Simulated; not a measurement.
S3+, 13 electrons, occupied as [Ne] 3s2 3p1. Calculated with a radial shooting solver on a logarithmic mesh with Libxc functionals: non-relativistic Kohn-Sham, PBEsol, spin-unpolarised, spherical densities, point nucleus.

Unscreened Slater integrals over Kohn-Sham orbitals (eV). Empty in this configuration: 3d.

integral,value
"F0(3p,3p)",14.747
"F2(3p,3p)",7.5599
"F0(3p,3s)",15.354
"G1(3p,3s)",10.303
"F0(3p,2p)",19.906
"F2(3p,2p)",3.6609
"G0(3p,2p)",1.5088
"G2(3p,2p)",1.5114
"F0(3p,2s)",19.644
"G1(3p,2s)",1.1618
"F0(3p,3d)",13.398
"F2(3p,3d)",6.6494
"G1(3p,3d)",8.3482
"G3(3p,3d)",5.1019
"F0(3s,3s)",16.052
"F0(3s,2p)",21.214
"G1(3s,2p)",1.6933
"F0(3s,2s)",21.007
"G0(3s,2s)",1.3510
"F0(3s,3d)",13.871
"G2(3s,3d)",6.3647
"F0(2p,2p)",56.534
"F2(2p,2p)",26.174
"F0(2p,2s)",53.396
"G1(2p,2s)",31.607
"F0(2p,3d)",16.555
"F2(2p,3d)",2.4543
"G1(2p,3d)",1.4847
"G3(2p,3d)",0.83361
"F0(2s,2s)",51.324
"F0(2s,3d)",16.538
"G2(2s,3d)",1.2139
"F0(3d,3d)",12.380
"F2(3d,3d)",6.1508
"F4(3d,3d)",3.9243

Derived for the open shells (J is the average intra-shell exchange parameter used in DFT+U). 3p: J = F2/5 = 1.512 eV.

The run behind this needed 0.06 s (wall time) on one thread (processor not recorded).
